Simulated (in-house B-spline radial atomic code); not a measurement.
Checks on a self-consistent run for Po²⁺, [Xe] (4f5/2)5 (4f7/2)8 5d10 6s2 6p3. Level of theory: Dirac-Hartree-Fock, average of the jj configuration, Fermi nucleus of rms radius 5.5628 fm; calculated with an all-electron radial atomic-structure program (B-spline basis).

```json
{"orbital": "1s1/2", "q": "2", "ε (Eh)": "-3446.29961", "<1/r>": "105.129", "<r²>": "0.000335619", "small-component weight": "0.10328"}
{"orbital": "2s1/2", "q": "2", "ε (Eh)": "-628.97335", "<1/r>": "26.119", "<r²>": "0.00501581", "small-component weight": "0.023946"}
{"orbital": "2p1/2", "q": "2", "ε (Eh)": "-603.53353", "<1/r>": "26.0277", "<r²>": "0.00352672", "small-component weight": "0.024005"}
{"orbital": "2p3/2", "q": "4", "ε (Eh)": "-513.14587", "<1/r>": "20.5102", "<r²>": "0.00470137", "small-component weight": "0.020977"}
{"orbital": "3s1/2", "q": "2", "ε (Eh)": "-156.66388", "<1/r>": "9.58243", "<r²>": "0.0323913", "small-component weight": "0.0081132"}
{"orbital": "3p1/2", "q": "2", "ε (Eh)": "-145.20113", "<1/r>": "9.47964", "<r²>": "0.0294366", "small-component weight": "0.0080463"}
{"orbital": "3p3/2", "q": "4", "ε (Eh)": "-124.67229", "<1/r>": "8.03874", "<r²>": "0.0356794", "small-component weight": "0.0071755"}
{"orbital": "3d3/2", "q": "4", "ε (Eh)": "-106.14854", "<1/r>": "7.92151", "<r²>": "0.0271818", "small-component weight": "0.0070338"}
{"orbital": "3d5/2", "q": "6", "ε (Eh)": "-101.90499", "<1/r>": "7.6032", "<r²>": "0.0288969", "small-component weight": "0.0067973"}
{"orbital": "4s1/2", "q": "2", "ε (Eh)": "-39.06715", "<1/r>": "4.07531", "<r²>": "0.153491", "small-component weight": "0.0028168"}
{"orbital": "4p1/2", "q": "2", "ε (Eh)": "-33.99101", "<1/r>": "3.96394", "<r²>": "0.155302", "small-component weight": "0.002719"}
{"orbital": "4p3/2", "q": "4", "ε (Eh)": "-28.83475", "<1/r>": "3.48883", "<r²>": "0.183804", "small-component weight": "0.002415"}
{"orbital": "4d3/2", "q": "4", "ε (Eh)": "-20.55871", "<1/r>": "3.29178", "<r²>": "0.188839", "small-component weight": "0.0022034"}
{"orbital": "4d5/2", "q": "6", "ε (Eh)": "-19.68094", "<1/r>": "3.18555", "<r²>": "0.198399", "small-component weight": "0.0021239"}
{"orbital": "4f5/2", "q": "5", "ε (Eh)": "-8.97607", "<1/r>": "2.86838", "<r²>": "0.207573", "small-component weight": "0.0017654"}
{"orbital": "4f7/2", "q": "8", "ε (Eh)": "-8.78097", "<1/r>": "2.82868", "<r²>": "0.212657", "small-component weight": "0.0017327"}
{"orbital": "5s1/2", "q": "2", "ε (Eh)": "-8.36902", "<1/r>": "1.71356", "<r²>": "0.727684", "small-component weight": "0.00077782"}
{"orbital": "5p1/2", "q": "2", "ε (Eh)": "-6.48072", "<1/r>": "1.59916", "<r²>": "0.820052", "small-component weight": "0.00069563"}
{"orbital": "5p3/2", "q": "4", "ε (Eh)": "-5.41627", "<1/r>": "1.42981", "<r²>": "0.977132", "small-component weight": "0.00059941"}
{"orbital": "5d3/2", "q": "4", "ε (Eh)": "-2.60409", "<1/r>": "1.18932", "<r²>": "1.38792", "small-component weight": "0.00043223"}
{"orbital": "5d5/2", "q": "6", "ε (Eh)": "-2.46303", "<1/r>": "1.14868", "<r²>": "1.47344", "small-component weight": "0.00040808"}
{"orbital": "6s1/2", "q": "2", "ε (Eh)": "-1.54073", "<1/r>": "0.665572", "<r²>": "4.23577", "small-component weight": "0.00015"}
{"orbital": "6p1/2", "q": "1", "ε (Eh)": "-1.09540", "<1/r>": "0.574984", "<r²>": "5.5707", "small-component weight": "0.0001135"}
{"orbital": "6p3/2", "q": "2", "ε (Eh)": "-0.95710", "<1/r>": "0.514611", "<r²>": "6.75133", "small-component weight": "9.2825e-05"}
```

Electron-electron repulsion V_ee = 8015.0308 hartree.

(1) What total energy follows from the eigenvalues?

(2) Does the Dirac virial theorem hold?

(3) What diamagnetic shielding (Lamb formula) and susceptibility (Langevin formula) do the radii give?

Results:

(1) The eigenvalues count the repulsion twice, so E = Σqε - V_ee = -14208.194 - 8015.031 = -22223.225 hartree; the run printed -22223.225.

(2) For a point nucleus E = -2c²Σq·w, with w the small-component weight. Here Σq·w = 0.5914 and c = 137.0360, so the ratio E/(-2c²Σq·w) is 1.000516; the finite nucleus accounts for the departure from 1.

(3) σ = (α²/3)Σq<1/r> = 670.391/(3·137.036²) = 11900 ppm, and χ = -0.79199×10⁻⁶·Σq<r²> = -44.01×10⁻⁶ cm³/mol with Σq<r²> = 55.564 bohr². Both are non-relativistic formulas without the paramagnetism of open shells; for so heavy an element the full relativistic shielding is larger by tens of per cent and can be twice as large.

Timing: the calculation behind this took 1.2 s (wall time) on one thread (processor not recorded).
